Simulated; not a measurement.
`N=[C](N)[GeH3]` + `[SiH3]C1CO1` → `[GeH3][CH]1CO1` + `N=C(N)[SiH3]`  (redistribution)

Calculated with an electronic-structure code (gas phase, PBE0-D4/def2-TZVP geometries, no zero-point term in ΔE). CBS: MP2 limit from def2 TZ/QZ plus the TZ coupled-cluster correction, frozen cores. Functionals use def2-TZVPP. B3LYP here is the variant with VWN-RPA as its local correlation; programs differ in this. For Ge outer-core shells are correlated without core-valence functions, which leaves a few kJ/mol of doubt a bond. Scalar relativity is left out up to krypton. Each species was taken in one conformer, which may not be the lowest.

Problem. Is it downhill or uphill in electronic energy at CCSD(T)/CBS, and by how much? (An estimate is asked.)

Solution. Computed: Nearly level: ΔE = +0.02 eV.

Problem. What do these levels give: r2SCAN-D4, PBE0-D4, ωB97X-V, ωB97M-V, B2PLYP, PBE0, B3LYP, HF/def2-TZVPP, CCSD/def2-TZVPP, HF/def2-QZVPP, SCS-MP2/def2-QZVPP, MP2/CBS(def2)? (Estimate.)

Solution. The program gave: r2SCAN-D4 0.03, PBE0-D4 0.03, ωB97X-V 0.03, ωB97M-V 0.03, B2PLYP 0.03, PBE0 0.03, B3LYP 0.03, HF/def2-TZVPP 0.03, CCSD/def2-TZVPP 0.03, HF/def2-QZVPP 0.03, SCS-MP2/def2-QZVPP 0.03, MP2/CBS(def2) 0.02 eV.

Largest T1 diagnostic among the species: 0.014.

Wall-clock times of runs on species here (10 atoms): PBE0-D4/def2-TZVPP single point (4 runs), 1.8 to 6 s each; PBE0-D4/def2-TZVP vibrational analysis (2 runs), 2.2 to 4.4 min each. They ran on 2 to 4 threads of various Arm Neoverse and Intel Xeon processors (where recorded). Some hosts were shared, so the times are rough. The program was a development build.
